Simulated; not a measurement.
Reaction (redistribution): `BN[SiH2]C=C` + `O[Si](O)(F)[SiH2]F` → `BN[SiH2]F` + `C=C[SiH2][Si](O)(O)F`

Gas-phase electronic energies from the program, PBE0-D4/def2-TZVP geometries. CCSD(T)/CBS is the MP2 limit (def2-TZVPP, def2-QZVPP) plus CCSD(T) − MP2 in def2-TZVPP, frozen cores. DFT in def2-TZVPP. B3LYP here is the variant with VWN-RPA as its local correlation; programs differ in this. Each species was taken in one conformer, which may not be the lowest.

```csv
level,ΔE (kJ/mol),difference from CCSD(T)/CBS
PBE-D4,-24.0,-0.2
r2SCAN-D4,-24.9,-1.1
PBE0-D4,-24.4,-0.6
B3LYP-D4,-22.9,0.9
ωB97X-V,-23.1,0.7
ωB97M-V,-24.4,-0.6
B2PLYP,-21.4,2.4
PBE,-21.5,2.3
r2SCAN,-24.1,-0.3
PBE0,-22.1,1.7
B3LYP,-19.0,4.8
HF/def2-TZVPP,-17.8,6.0
MP2/def2-TZVPP,-24.7,-0.9
SCS-MP2/def2-TZVPP,-22.6,1.2
CCSD/def2-TZVPP,-23.6,0.2
CCSD(T)/def2-TZVPP,-24.8,-1.0
HF/def2-QZVPP,-17.3,6.5
MP2/def2-QZVPP,-24.0,-0.2
SCS-MP2/def2-QZVPP,-21.8,2.0
HF/CBS(def2),-17.3,6.5
MP2/CBS(def2),-23.7,0.1
CCSD/CBS(def2),-22.6,1.2
CCSD(T)/CBS,-23.8,0
```

Largest T1 diagnostic among the species: 0.013.

In def2-TZVPP, CCSD(T) changes the Hartree–Fock value by −7.0 kJ/mol (the triples alone add −1.2 kJ/mol) and MP2 changes it by −6.9 kJ/mol. The D4 term adds −3.9 kJ/mol with B3LYP and −2.3 kJ/mol with PBE0; it sums over pairs of atoms, weighted by their polarisabilities, and B3LYP, whose exchange is more repulsive, gets the larger term.

CCSD(T)/CBS has its own doubt, a few kJ/mol and more with outer-core shells, so smaller differences from it don't rank the levels.

Wall times of runs on species here (9 to 14 atoms): PBE-D4/def2-TZVPP single point (4 runs), 2.2 to 6.5 s each on 2 to 4 threads, plus one NVIDIA H100 GPU for one of the runs; PBE0-D4/def2-TZVP vibrational analysis (3 runs), 92 s to 5 min each on 2 to 4 threads. They ran on various AMD EPYC and Arm Neoverse processors (where recorded). Some hosts and some GPUs were shared, so the times are rough. The program was a development build.
